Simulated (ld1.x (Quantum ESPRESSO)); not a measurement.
**What one change does to a pseudopotential (plutonium (Pu), TM semilocal)**

```json
{
  "Element": "plutonium",
  "Generator": "ld1.x (Quantum ESPRESSO) 7.5",
  "Type": "norm-conserving Troullier–Martins (semilocal form)",
  "Functional": "PBE",
  "Relativity": "scalar-relativistic",
  "Frozen core": "[Xe] 4f14 5d10",
  "Valence charge": "16",
  "Reference configuration": "5f6 6s2 6p6 6d0 7s0 7p0 (charge +2)",
  "Partial waves": "6s (bound): rc 2.15 bohr; 6d (bound, empty): rc 2.70 bohr; 5f (bound): rc 1.40 bohr; 6p (bound): rc 1.95 bohr",
  "Local potential": "the p channel",
  "Core correction": "none"
}
```

Change: all radii scaled by about 1.27 (s 2.72, p 2.46, d 3.42, f 1.78 bohr).

Cutoffs: the cutoffs (Ry, on a coarse ladder) from which the occupation-weighted sum of valence levels, in a spherical-Bessel basis at the reference potential, stays within 10 and 1 mRy of its value at 400 Ry; they do not see the model core or the augmentation charge, which bear on the density cutoff. Errors are all-electron minus pseudo energies relative to the spin-unpolarised reference configuration.

What does the change do?

The potential gets softer (120 Ry and 140 Ry → 100 Ry and 110 Ry); a bound ghost appears in s, which as a rule spoils a file; the number of tests that count goes from 7 to 6; of the 6 tests that both files solve, the error grows in 6 and shrinks in 0 by more than 15 % and 0.3 meV (median size 1298.8 → 4736.5 meV). A larger radius leaves more room for a smooth pseudo-wave, so fewer plane waves are needed. More of the atom is replaced by a form fitted at one configuration, so other configurations suffer. A semilocal file is local in each channel, so a ghost entry of none says nothing of the separable form that plane-wave codes build from it.

```tsv
quantity	base	changed
cutoff, loose	120 Ry	100 Ry
cutoff, tight	140 Ry	110 Ry
loose cutoff by channel (10 mRy a level)	s 18 Ry, f 100 Ry, p 25 Ry	s 8 Ry, f 80 Ry, p 10 Ry
bound ghosts	none	s
tests counted (converged, no solver errors)	7 of 7	6 of 7
error for 5f6 6s2 6p6 6d0 7s1 7p0, meV [ΔE -11.72 eV]	+1111	+4101
error for 5f5 6s2 6p6 6d0 7s0 7p0, meV [ΔE 21.66 eV]	+49	+124
error for 5f5 6s2 6p6 6d1 7s1 7p0, meV [ΔE -9.30 eV]	+1486	-5372
error for 5f5 6s2 6p6 6d0 7s2 7p0, meV [ΔE -10.89 eV]	+3104	-11995
error for 5f6 6s2 6p5 6d0 7s2 7p0, meV [ΔE 8.83 eV]	+2680	+9305
error for 5f6 6s2 6p6 6d1 7s0 7p0, meV [ΔE -9.52 eV]	+1.5	+2.2
```

Base: These tests converged, but a pseudo level misses the all-electron one widely, so the file describes the atom poorly there or has found another state: 5f6 6s2 6p6 6d0 7s2 7p0: 5f by 1.0 eV; 5f5 6s2 6p6 6d0 7s0 7p0: empty 7s by 2.4 eV. Changed file: Tests not counted: 5f6 6s2 6p6 6d0 7s2 7p0 (solver errors, printed error +16.7 eV). These tests converged, but a pseudo level misses the all-electron one widely, so the file describes the atom poorly there or has found another state: 5f6 6s2 6p6 6d0 7s1 7p0: 7s by 3.2 eV; 5f5 6s2 6p6 6d0 7s0 7p0: empty 7s by 6.8 eV (a node warning on the way); 5f5 6s2 6p6 6d1 7s1 7p0: 7s by 4.1 eV; 5f5 6s2 6p6 6d0 7s2 7p0: 6s by 4.7 eV; 5f6 6s2 6p5 6d0 7s2 7p0: 5f by 3.6 eV; 5f6 6s2 6p6 6d1 7s0 7p0: empty 7s by 2.5 eV. A true bound ghost makes a file unfit for plane-wave use even where its test errors are small: the radial tests pick states by their node count and pass the ghost by. Where a test does run into it, the solver fails or the error is huge.

Timing: of two timed runs behind this, the shorter took 2.8 s of wall time and the longer 3.9 s, on one thread (processor not recorded).
